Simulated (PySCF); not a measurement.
**TDDFT excited states: C8H11N**

Species: 2-isopropylpyridine, C8H11N.
SMILES: `CC(C)c1ccccn1`

Level of theory: PySCF 2.14.0, density-fitted response routines, TDDFT PBE0/def2-SVPD, vertical, gas phase, core orbitals frozen in the response. Geometry: PBE0-D3(BJ)/def2-SVP, one conformer, isolated molecule. Torsions of this conformer, `[CH3:1][CH:2]([CH3:3])[c:4]1[cH:5][cH:6][cH:7][cH:8][n:9]1`: C1–C2–C4–C5 118°.

```csv
state,E (eV),E (kJ/mol),λ (nm),f,symmetry,"main configurations (H = HOMO, L = LUMO)"
S1,4.81,465,257.5,0.0039,A″,H→L (99%)
S2,5.20,502,238.4,0.0002,–,H→L+1 (99%)
S3,5.47,528,226.7,0.059,A′,"H-1→L (80%), H-2→L+1 (19%)"
S4,6.28,606,197.4,0.075,A′,"H-1→L+1 (72%), H-2→L (26%)"
S5,7.02,677,176.7,0.0003,–,H-1→L+2 (95%)
S6,7.03,679,176.2,0.0025,A′,H→L+2 (96%)
S7,7.22,697,171.7,0.0001,–,"H-4→L (52%), H-3→L (43%)"
S8,7.26,701,170.7,0.625,A′,"H-2→L (60%), H-1→L+1 (20%)"
S9,7.28,702,170.4,0.328,A′,"H-2→L+1 (64%), H-1→L (14%)"
S10,7.45,719,166.5,0.0013,–,"H-3→L (52%), H-4→L (42%)"
```

Triplets (Tamm–Dancoff): T1 4.15 eV, H→L (96%); T2 4.21 eV, H-1→L+1 (70%), H-2→L (25%); T3 4.44 eV, H-1→L (97%); T4 4.94 eV, H-2→L (72%), H-1→L+1 (27%).

The lowest singlet lies at 4.81 eV (258 nm, ultraviolet) and is very weak; its leading configuration is HOMO→LUMO (99%). The strongest level in the table is S8 at 7.26 eV (171 nm, f = 0.625). Löwdin shares by element: HOMO nitrogen 56%, carbon 25% or more (atoms not listed hold the other 20%); LUMO carbon 49% or more, nitrogen 22% (atoms not listed hold the other 30%). Weighted by f, the mean energy of these states is 7.09 eV. Of the 10 states listed, 4 reach f = 0.01 and 3 stay under 0.0005. The oscillator strengths of these states sum to 1.095; summed over the whole spectrum of an exact calculation they would give the number of electrons, 66 (Thomas–Reiche–Kuhn). No computed singlet lies in the visible range (380 to 750 nm); the lowest, at 258 nm, stands 1.55 eV above its violet end (3.26 eV). All these states lie below the vertical ionisation energy of 9.11 eV (ΔSCF). Symmetry labels in Cs follow from the direction of the transition dipole and are given only for states with f of 0.002 or more. The window holds the lowest 10 singlets.

Run time: the TDDFT PBE0/def2-SVPD run behind this (20 atoms in its input) took 5.7 min of wall time on one thread (processor not recorded).
